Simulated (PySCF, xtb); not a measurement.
Si(F)2(NCO)(OH) (CHF2NO2Si), SMILES O=C=N[Si](O)(F)F.

GFN2-xTB (xtb) at its own geometry gives an orbital gap of 6.65 eV and a dipole moment of 2.80 D.

Geometry optimised at PBE-D3(BJ)/def2-SVP. This is a generated structure with no PubChem entry under its InChIKey; it may be hypothetical. One conformer was computed; it need not be the lowest.

What does HF/def2-TZVP in PySCF give? (The exact figures need the calculation; the answer reports its results.)

gap 16.09 eV (levels -13.11 and 2.98 eV), dipole 2.33 D.
